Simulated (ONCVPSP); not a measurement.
**How hard is this Li ONCV potential?**

ONCVPSP 4.0.1 input, shortened (lines: element, Z, core and valence counts, functional; n l f; lmax; l rc ep ncon nbas qcut; lloc lpopt rc5 dvloc0; l nproj debl; icmod fcfact rcfact), PBE, scalar-relativistic:

```
  Li 3.00    1    1        4      upf
    1    0    2.00
    2    0    1.00
    2
    0    2.25    0.00    4    7    3.70
    1    2.20    0.04    4    8    3.00
    2    2.10    0.03    4    8    4.90
    4    5    1.70    2.00
    0    3    3.20
    1    2    1.40
    2    2    0.60
    3    2.25    1.70
```

Task: For each optimised wave give the share of its norm inside rc, the residual kinetic energy above qcut (Ha) and the cutoffs (Ha) for errors of 10, 1, 0.1 and 0.01 mHa per electron.

Result:

```csv
wave,norm inside rc,residual KE,10 mHa,1 mHa,0.1 mHa,0.01 mHa
2s,0.146,1.8e-06,0.4,2.3,3.6,4.9
s projector 2,0.144,2.6e-03,6.3,7.6,11.6,31.2
s projector 3,0.131,2.2e-01,14.2,21.1,34.5,48.5
p projector 1,0.263,1.3e-03,2.2,5.0,32.0,41.6
p projector 2,0.178,1.7e-02,5.2,8.8,26.8,48.3
d projector 1,0.001,1.6e-08,0.1,0.4,0.8,1.9
d projector 2,0.068,3.5e-06,1.6,3.2,7.2,10.6
```

The occupied waves need 2.3 Ha and 3.6 Ha for 1 and 0.1 mHa. Rows with under 1 % of the norm inside rc give no meaningful cutoff. The cutoffs count occupied waves only; projector 3 of the s channel, the hardest unoccupied one, needs 21 Ha at the loose tolerance.

Timing: the ONCVPSP run behind this needed 3.6 s on one thread (processor not recorded).
